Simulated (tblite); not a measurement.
Computed values, GFN2-xTB/tblite, gas phase, harmonic and unscaled. Against measured fundamentals such values can be off by several per cent, at times by over 20. One conformer each. Thermal functions are those of the rigid rotor and harmonic oscillator, without mixing of conformers.

**Question.** Order these by their zero-point energy, highest first (kcal/mol).
A. `C/C=C\[P@@+](C)(N(C)C)N`
B. `CC(=O)c1ncsn1`
C. `CCC1=NSN=C1`
D. `COC(=O)c1cnccp1`
E. `CN(C)[P@@+](C)(N)C1CC1`

**Answer.** E (134.8), A (133.8), D (69.2), C (61.5), B (49.1).

```
                SMILES  atoms  mass (u)  symmetry number  modes under 300 cm⁻¹  ZPE (kcal/mol)  S translation (cal/(mol K))  S rotation  S vibration      S    Cp
CN(C)[P@@+](C)(N)C1CC1     25    147.11                1                    12           134.8                         43.5        31.0         66.6  141.1  72.8
C/C=C\[P@+](C)(N)N(C)C     25    147.11                1                    13           133.8                         43.5        31.1         69.3  143.8  73.4
       COC(=O)c1cnccp1     16    155.01                1                     7            69.2                         43.6        31.4         49.1  124.1  52.3
             CCc1cnsn1     13    114.03                1                     3            61.5                         42.7        29.2         28.5  100.4  39.0
         CC(=O)c1ncsn1     12    128.00                1                     4            49.1                         43.0        30.0         33.1  106.1  40.0
```

Entropies and Cp are for 500 K and 1 bar.

Of two of the runs behind this (GFN2-xTB harmonic vibrations; inputs of 12 to 25 atoms), the shorter took 0.31 s of wall time and the longer 2.1 s, on one thread of Arm Neoverse N1 or Intel Xeon Platinum 8488C. The hosts were shared with other jobs.
